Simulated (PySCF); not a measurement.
Molecule: SMILES [Si@H](N)([SiH3])C1CC1, C3H11NSi2.

Geometry (Å), atoms numbered from 1 in this order:
```xyz
17

N    -0.527    1.368   -1.187
Si   -0.625    0.732    0.418
Si   -2.495   -0.615    0.465
C     0.965   -0.248    0.695
C     1.518   -1.116   -0.399
C     2.256    0.112    0.019
H    -1.347    1.785   -1.596
H     0.288    1.892   -1.465
H    -0.613    1.795    1.456
H    -3.568   -0.145   -0.420
H    -2.240   -2.007    0.083
H    -3.088   -0.661    1.805
H     1.076   -0.649    1.697
H     1.931   -2.080   -0.140
H     1.017   -1.101   -1.355
H     2.268    0.953   -0.658
H     3.178   -0.003    0.573
```

Frames of a GFN2-xTB Langevin trajectory at 600 K; GIAO PBE0/pcSseg-1 shieldings in PySCF 2.14, gas phase, non-relativistic; equivalent atoms averaged within each frame.

Chemical shifts δ = σref − σ; NH3 for ¹⁵N (σ = 267.73 ppm); ²⁹Si (σ = 349.16 ppm) and ¹³C (σ = 186.93 ppm) and ¹H (σ = 31.72 ppm) against TMS, all at this level. The references are static minima.

Question: How do the shifts (ppm) fluctuate along the trajectory?

Answer: 
```tsv
time (fs)	N1	Si2	Si3	C6	C5	C4	H9	H10/H11/H12	H16	H7/H8
optimised geometry	2.2	-30.0	-120.3	3.6	2.3	-2.5	5.53	3.31	0.19	-0.29
250	32.2	-24.2	-112.4	14.9	7.8	3.1	4.91	3.79	2.24	1.57
425	4.8	-6.7	-116.7	26.4	20.2	-4.6	6.87	3.44	2.48	-0.11
625	15.7	-23.0	-104.2	9.0	-2.3	6.3	5.96	4.97	0.38	0.68
800	5.9	6.6	-114.1	5.8	3.6	1.9	6.32	3.39	0.77	-0.65
1000	6.6	-2.3	-124.3	3.3	3.0	9.4	5.20	3.29	1.08	-0.12
mean of frames	13.0	-9.9	-114.3	11.9	6.5	3.2	5.85	3.78	1.39	0.27
standard deviation	11.5	13.4	7.3	9.2	8.5	5.3	0.80	0.69	0.92	0.87
```

5 frames give an uncertainty of the mean of about the standard deviation over 2.2 at best, since frames this close in time may not be independent; classical motion lacks zero-point vibration, and the reference would need the same averaging.

Time and hardware: 6 timed runs behind this (PBE0/pcSseg-1 NMR shielding; inputs of 17 atoms) took 19 to 54 s of wall time each (median 20 s), on one thread of Intel Xeon Platinum 8375C (where recorded). Some hosts were shared with other jobs.
